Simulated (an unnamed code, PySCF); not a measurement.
System: C$_{3}$H$_{3}$ (charge -1, triplet). SMILES: [CH]1[CH][CH-]1
Geometry: optimised at B3LYP-D3(BJ)/def2-TZVP (unnamed code).

Quantity: vertical ionisation energy (to the doublet state of charge +0; each state is the SCF solution reached for its spin; for the doublet the Hartree-Fock reference is unstable and T1 is 0.016), in eV. Frozen core in correlated methods unless marked; unrestricted references for open shells; no spin-orbit coupling. No relativistic terms. Anions need diffuse functions: plain sets have none, and the def2-D sets add few, on some elements no p functions. 

```csv
level,program,vertical ionisation energy (eV)
HF/aug-cc-pVQZ,unnamed code,-0.47
RI-HF/aug-cc-pVTZ,unnamed code,?
SVWN5/def2-TZVPD,unnamed code,0.55
PBE/def2-TZVPD,unnamed code,0.47
r2SCAN/def2-TZVPD,unnamed code,0.50
B3LYP/def2-TZVPD,unnamed code,0.54
PBE0/def2-TZVPD,unnamed code,?
BHLYP/def2-TZVPD,unnamed code,?
M06-2X/def2-TZVPD,PySCF,0.45
CAM-B3LYP/def2-TZVPD,unnamed code,0.57
wB97M-V/def2-TZVPD,unnamed code,0.40
wB97X-V/def2-TZVPD,unnamed code,0.46
B2PLYP/def2-TZVPD,unnamed code,0.51
RI-MP2/aug-cc-pVTZ,unnamed code,?
RI-MP2/aug-cc-pVQZ,unnamed code,?
CCSD/aug-cc-pVDZ,unnamed code,0.29
CCSD(T)/aug-cc-pVDZ,unnamed code,0.24
```

**Question.** Complete the blanks.

**Answer.** 
- RI-HF/aug-cc-pVTZ, vertical ionisation energy (eV): -0.48
- PBE0/def2-TZVPD, vertical ionisation energy (eV): 0.53
- BHLYP/def2-TZVPD, vertical ionisation energy (eV): 0.43
- RI-MP2/aug-cc-pVTZ, vertical ionisation energy (eV): 1.04
- RI-MP2/aug-cc-pVQZ, vertical ionisation energy (eV): 1.08
